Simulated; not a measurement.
Values are calculated unless marked as measured or tabulated.
The actinium ion Ac3+, 86 electrons, occupied as [Rn]. Code: a radial shooting solver on a logarithmic mesh with Libxc functionals. Model: scalar-relativistic Kohn-Sham, PBEsol, spin-polarised, spherical densities, point nucleus.

Radial electron density D(r) = 4 pi r^2 rho(r):

```
   r/bohr * D(r) (the largest magnitude, 172, reaches the edge; | marks zero)
 0.000759 |   *
  0.00102 |     *
 0.001361 |        *
  0.00183 |            *
  0.00246 |                 *
 0.003308 |                       *
 0.004447 |                              *
 0.005979 |                                    *
 0.007975 |                                       *
  0.01072 |                                       *
  0.01441 |                                    *
  0.01938 |                                   *
  0.02606 |                                        *
  0.03503 |                                                  *
  0.04672 |                                                      *
  0.06282 |                                               *
  0.08446 |                                           *
   0.1136 |                                                   *
   0.1527 |                                              *
   0.2053 |                               *
   0.2738 |                                   *
   0.3681 |                                *
   0.4948 |                *
   0.6653 |           *
   0.8945 |       *
    1.193 |   *
    1.604 |  *
    2.157 |*
    2.899 *
    3.898 *
    5.241 *
```

D(r) has 4 maxima, at r = 0.00914, 0.0442, 0.124, 0.309 bohr, and minima at 0.0182, 0.0786, 0.221 bohr, inside which lie 1.85, 10.90, 30.15 electrons.

Run time: the run behind this took 0.32 s of wall time on one thread (processor not recorded).
